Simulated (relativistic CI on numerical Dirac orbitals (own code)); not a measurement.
Rg80+: q coefficients and field-shift factors

Method of calculation: Dirac-Coulomb-Breit CI, separate exchange-only KLI orbitals for each configuration, derivatives by finite differences, unscaled Slater integrals, QED left out (own radial code, finite nucleus).

CI space (outside the closed core [Ar] 3d10): 4s2 4p, 4s2 4d, 4s 4p2, 4s2 4f, 4p3, 4s 4p 4d, 4s 4p 4f, 4p 4d2. Levels of other configurations are missing.

With x = (α/α₀)² − 1 an excitation energy changes as ω = ω₀ + qx; K = 2q/ω₀ is the relative enhancement. Terms are leading LS components, so labels can repeat. The field-shift factor is F = δν/δ⟨r²⟩ for the transition from the lowest level.

Lowest level 4s2 4p 2P°_1/2.

```tsv
Level	ω₀ (cm⁻¹)	q (cm⁻¹)	F (GHz/fm²)
4s 4p2 4P_1/2	1736087	379000	-82400
4s2 4p 2P°_3/2	7377325	1.27e+07	-23800
4s 4p2 4P_3/2	8888900	1.305e+07	-105000
4s 4p2 2D_5/2	9025692	1.306e+07	-105000
4s 4p2 2D_3/2	9194431	1.301e+07	-101000
4s 4p2 2P_1/2	9223119	1.301e+07	-105000
4s2 4d 2D_3/2	9869558	1.292e+07	-27300
4p3 2P°_3/2	10899818	1.344e+07	-182000
4s2 4d 2D_5/2	11169741	1.437e+07	-23000
4s 4p 4d 4F°_3/2	11227907	1.327e+07	-107000
4s 4p 4d 4F°_5/2	11361223	1.33e+07	-105000
4s 4p 4d 4D°_1/2	11558461	1.33e+07	-105000
4s 4p 4d 2P°_3/2	11601758	1.33e+07	-108000
4s 4p 4d 4P°_5/2	12675747	1.47e+07	-104000
4s 4p 4d 2F°_7/2	12785760	1.473e+07	-104000
4s 4p 4d 2F°_5/2	12872127	1.472e+07	-105000
4s 4p 4d 2P°_3/2	12893838	1.472e+07	-106000
4s2 4f 2F°_5/2	13619208	1.436e+07	-22400
4s2 4f 2F°_7/2	14052908	1.475e+07	-22700
4s 4p 4f 4G_5/2	15102217	1.465e+07	-104000
4s 4p 4f 4G_7/2	15227617	1.468e+07	-104000
4s 4p 4f 2D_5/2	15291984	1.473e+07	-104000
4s 4p 4f 4F_3/2	15295432	1.473e+07	-104000
```

At this charge energies of transitions that change n are usually good to better than 1 %, and those within a shell (Δn = 0) to a few per cent.

Task: Which transition from the lowest level has the largest |K|?

Result: 4s2 4p 2P°_3/2 at 7377325 cm⁻¹, K = 3.44.
